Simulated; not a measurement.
Values are calculated unless marked as measured or tabulated.
Pa14+, configuration [Xe] 4f13 5d10 (not the ground configuration). Level of theory: scalar-relativistic Kohn-Sham, r2SCAN, spin-polarised, spherical densities, finite nucleus; open shells are filled with parallel spins first (spin-orbit coupling, left out, can overturn this in heavy ions); meta-GGA in the generalised Kohn-Sham scheme; Fermi nuclear charge, rms radius 5.6995 fm (a radial shooting solver on a logarithmic mesh with Libxc functionals).

Unscreened Slater integrals over Kohn-Sham orbitals (hartree). They are taken over the spin-up orbitals.

F0(5d,5d): 1.0608
F2(5d,5d): 0.56746
F4(5d,5d): 0.38958
F0(5d,5p): 1.1235
F2(5d,5p): 0.59441
G1(5d,5p): 0.74386
G3(5d,5p): 0.47205
F0(5d,5s): 1.1683
G2(5d,5s): 0.53077
F0(5p,5p): 1.2032
F2(5p,5p): 0.65207
F0(5p,5s): 1.2625
G1(5p,5s): 0.84300
F0(5s,5s): 1.3361

Time and hardware: the calculation behind this needed 0.24 s of wall time on one thread (processor not recorded).
